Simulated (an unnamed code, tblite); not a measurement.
Species of one formula, C$_{4}$H$_{10}$Mg (singlet), each relaxed with PBE-D4/def2-SVP in the unnamed code.

The xTB rows come from tblite. B3LYP takes the VWN-RPA correlation. Correlated methods freeze 5 core orbitals; core or outer-core shells of Mg are correlated, in sets that lack core-valence functions.

Other spin states weren't relaxed.

A: MgMe(nPr) (C₄H₁₀Mg)

```xyz
15

C     0.319   -0.513   -3.684
C    -0.760    0.130    0.362
C     0.417    0.130    1.357
C     0.002    0.366    2.815
Mg   -0.242   -0.191   -1.676
H     0.929   -1.435   -3.803
H     0.925    0.327   -4.088
H    -0.562   -0.623   -4.354
H    -1.503   -0.644    0.669
H    -1.312    1.096    0.443
H     1.163    0.907    1.070
H     0.971   -0.836    1.297
H    -0.707   -0.417    3.158
H     0.872    0.360    3.507
H    -0.512    1.344    2.928
```

B: MgEt2 (C₄H₁₀Mg)

```tsv
atom	x (Å)	y (Å)	z (Å)
C1	-0.564	-1.276	1.608
C2	-1.440	-2.487	1.239
C3	0.571	1.272	-1.612
C4	1.434	2.490	-1.236
Mg5	0.004	-0.004	-0.004
H6	-1.084	-0.652	2.372
H7	0.365	-1.624	2.117
H8	-1.708	-3.116	2.119
H9	-2.402	-2.185	0.770
H10	-0.940	-3.166	0.514
H11	-0.358	1.612	-2.127
H12	1.102	0.654	-2.374
H13	1.701	3.124	-2.113
H14	0.923	3.163	-0.512
H15	2.396	2.196	-0.762
```

C: MgMe(iPr) (C4H10Mg)

```xyz
15

C     0.393    0.866    3.167
C    -0.377   -0.582   -0.760
C     0.909   -1.062   -1.453
C    -1.118    0.451   -1.625
Mg   -0.001    0.139    1.225
H    -0.522    1.267    3.656
H     1.142    1.688    3.163
H     0.792    0.071    3.835
H    -1.048   -1.466   -0.641
H     1.423   -1.874   -0.894
H     1.649   -0.241   -1.582
H     0.709   -1.458   -2.479
H    -1.328    0.064   -2.652
H    -2.096    0.753   -1.193
H    -0.526    1.383   -1.767
```

Q: Estimate their order by electronic energy at ωB97M-V/def2-TZVP, counted from the lowest.

A: A (0.0) < C (14.8) < B (28.3), in kJ/mol.

Q: Do the other levels pick the same lowest one?

A: Not GFN2-xTB. Energies above each level's lowest (kJ/mol):

| level | A | B | C |
| --- | --- | --- | --- |
| GFN1-xTB | 0.0 | 13.1 | 2.1 |
| GFN2-xTB | 4.7 | 18.1 | 0.0 |
| HF/def2-SVP | 0.0 | 24.4 | 16.5 |
| HF/def2-TZVP | 0.0 | 26.6 | 18.3 |
| PBE-D4/def2-SVP | 0.0 | 24.0 | 11.7 |
| PBE-D4/def2-TZVP | 0.0 | 25.5 | 12.5 |
| r2SCAN-D4/def2-TZVP | 0.0 | 28.8 | 14.6 |
| r2SCANh-D4/def2-TZVP | 0.0 | 28.8 | 14.8 |
| B3LYP-D4/def2-TZVP | 0.0 | 26.3 | 13.8 |
| PBE0-D4/def2-SVP | 0.0 | 24.8 | 12.6 |
| PBE0-D4/def2-TZVP | 0.0 | 26.6 | 13.8 |
| ωB97M-V/def2-TZVP | 0.0 | 28.3 | 14.8 |
| MP2/def2-SVP | 0.0 | 27.3 | 13.4 |
| MP2/def2-TZVP | 0.0 | 29.6 | 13.8 |
| CCSD/def2-SVP | 0.0 | 25.6 | 13.7 |
| CCSD(T)/def2-SVP | 0.0 | 25.8 | 13.1 |
Point groups (tolerance 0.1 Å): A not assigned, B C2h, C not assigned.

Cost: timed runs behind this (inputs of 15 atoms), on Arm Neoverse N1. Among them: PBE0-D4/def2-SVP single point in the unnamed code (3 runs), 2.1 to 2.3 s each on 4 threads; PBE-D4/def2-TZVP single point in the unnamed code (3 runs), 3.6 to 3.8 s each on 4 threads; PBE0-D4/def2-TZVP single point in the unnamed code (3 runs), 4.6 to 4.9 s each on 4 threads; r2SCANh-D4/def2-TZVP single point in the unnamed code (3 runs), 7 to 8 s each on 4 threads; CCSD(T)/def2-SVP single point in the unnamed code (3 runs), 24 to 25 s each on 4 threads. The hosts were shared, so the times are rough. The unnamed code was a development build.
